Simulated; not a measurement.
`[CH3][V]([NH2])(=[O])[F]` + `C[O][SnH2][SH]` → `C[O][V]([CH3])([NH2])=[O]` + `[F][SnH2][SH]`  (redistribution)

Program: an electronic-structure code. Geometries: PBE0-D4/def2-TZVP. ΔE: electronic, gas phase. CBS: MP2 limit from def2 TZ/QZ plus the TZ coupled-cluster correction, frozen cores. Functionals use def2-TZVPP. B3LYP here is the variant with VWN-RPA as its local correlation; programs differ in this. def2 core potentials past Kr. For Sn, V outer-core shells are correlated without core-valence functions, which leaves a few kJ/mol of doubt a bond. Scalar relativity is left out up to krypton. Each species was taken in one conformer, which may not be the lowest.

```csv
level,ΔE (kJ/mol),difference from CCSD(T)/CBS
PBE-D4,-8.2,0.8
r2SCAN-D4,-8.6,0.4
PBE0-D4,-6.4,2.6
B3LYP-D4,-8.6,0.4
ωB97X-V,-4.3,4.7
ωB97M-V,-4.7,4.3
B2PLYP,-9.6,-0.6
PBE,-7.9,1.1
r2SCAN,-8.2,0.8
PBE0,-5.9,3.1
B3LYP,-8.5,0.5
HF/def2-TZVPP,-3.1,5.9
MP2/def2-TZVPP,-9.5,-0.5
SCS-MP2/def2-TZVPP,-7.0,2.0
CCSD/def2-TZVPP,-2.8,6.2
CCSD(T)/def2-TZVPP,-5.5,3.5
HF/def2-QZVPP,-4.1,4.9
MP2/def2-QZVPP,-11.8,-2.8
SCS-MP2/def2-QZVPP,-9.3,-0.3
HF/CBS(def2),-4.3,4.7
MP2/CBS(def2),-13.0,-4.0
CCSD/CBS(def2),-6.3,2.7
CCSD(T)/CBS,-9.0,0
```

Largest T1 diagnostic among the species: 0.032, so the coupled-cluster value is less sure than usual.

CCSD(T)/CBS has its own doubt, a few kJ/mol and more with outer-core shells, so smaller differences from it don't rank the levels.

Wall-clock times of runs on species here (6 to 14 atoms): PBE-D4/def2-TZVPP single point (4 runs), 1.7 to 10 s each on 2 to 4 threads, plus one NVIDIA H100 GPU for one of the runs; PBE0-D4/def2-TZVP vibrational analysis (3 runs), 50 s to 3.3 min each on 2 to 4 threads, plus one NVIDIA H100 GPU for one of the runs. They ran on AMD EPYC 7R13 or Arm Neoverse V1 (where recorded). Some hosts and some GPUs were shared, and the program was a development build.
